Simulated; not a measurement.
Reaction (formal exchange of groups at the Si–N bond): `CC(F)[SiH2]N` + `[CH3][InH2]` → `CC(F)[SiH2][CH2][InH2]` + NH₃

Program: an electronic-structure code. Geometries: PBE0-D4/def2-TZVP. ΔE: electronic, gas phase. CBS: MP2 limit from def2 TZ/QZ plus the TZ coupled-cluster correction, frozen cores. This one scheme is used for every species. DFT in def2-TZVPP. def2 core potentials past Kr. For In outer-core shells are correlated without core-valence functions, which leaves a few kJ/mol of doubt a bond. One conformer a species, not always the lowest. Close contacts that the SMILES don't draw, and that count in the energies: In···F 2.49 Å in `CC(F)[SiH2][CH2][InH2]`.

```
                 species  ωB97M-V energy (Eh)
          `CC(F)[SiH2]N`           -525.12822
           `[CH3][InH2]`           -231.13801
`CC(F)[SiH2][CH2][InH2]`           -699.71444
                     NH₃            -56.55141
```

Q: Work out ΔE.

A: ΔE = (-699.71444) + (-56.55141) − (-525.12822) − (-231.13801) = 0.00038 Eh = +1.0 kJ/mol. CCSD(T)/CBS gives -7.3 kJ/mol.

Largest T1 diagnostic among the species: 0.013.

In def2-TZVPP, CCSD(T) changes the Hartree–Fock value by −30.9 kJ/mol (the triples alone add −5.3 kJ/mol) and MP2 changes it by −31.4 kJ/mol. The D4 term adds −14.4 kJ/mol with B3LYP and −8.1 kJ/mol with PBE0; it sums over pairs of atoms, weighted by their polarisabilities, and B3LYP, whose exchange is more repulsive, gets the larger term.

B3LYP here is the variant with VWN-RPA as its local correlation; programs differ in this.

Wall times of runs on species here (4 to 16 atoms): PBE0-D4/def2-TZVPP single point (4 runs), 0.46 to 3.5 s each on 2 to 4 threads, plus one NVIDIA H100 GPU for one of the runs; PBE0-D4/def2-TZVP vibrational analysis (3 runs), 7.5 s to 1.9 min each on 2 threads, plus one NVIDIA H100 GPU for one of the runs. They ran on AMD EPYC 7R13 or Arm Neoverse V1 (where recorded). Some hosts and some GPUs were shared with other jobs. The program was a development build.
